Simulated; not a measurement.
Reaction: HgI2 (SMILES [I][Hg][I]) → HgI2+ (parent SMILES [I][Hg][I], doublet) + e-
Each species at its own B3LYP-D3(BJ)/def2-TZVP minimum.

Property: adiabatic ionisation energy (electronic), in eV. Open shells are spin-unrestricted; no spin-orbit coupling. Cores are frozen in correlated methods (noble-gas shells, and filled d and f shells in the p block). Past Kr the def2 sets carry scalar-relativistic core potentials. CBS(X,Y): correlation extrapolated as X^-3, Hartree-Fock from the larger set. A bracket is a step between two methods taken in the basis named. Spin-orbit terms, left out, reach several kcal/mol for Br and I, and more for heavier atoms. The spin of HgI2+ (parent SMILES [I][Hg][I], doublet) was assumed, and the state is the lowest solution found for it.

CCSD(T)/CBS(def2-TZVPP,def2-QZVPP) + [CCSDT(Q) - CCSD(T)]/def2-SVP gives 9.80 eV.

Problem. How far off this value is PBE/def2-TZVPD, in which direction, and how far these levels: B3LYP/def2-TZVPD, PBE0/def2-TZVPD, wB97M-V/def2-TZVPD, CCSD(T)/CBS(def2-TZVPP,def2-QZVPP)?

Solution. PBE gives 9.12 eV, 0.68 eV below it. Differences of the others: B3LYP/def2-TZVPD -0.38; PBE0/def2-TZVPD -0.30; wB97M-V/def2-TZVPD 0.00; CCSD(T)/CBS(def2-TZVPP,def2-QZVPP) 0.15 eV.
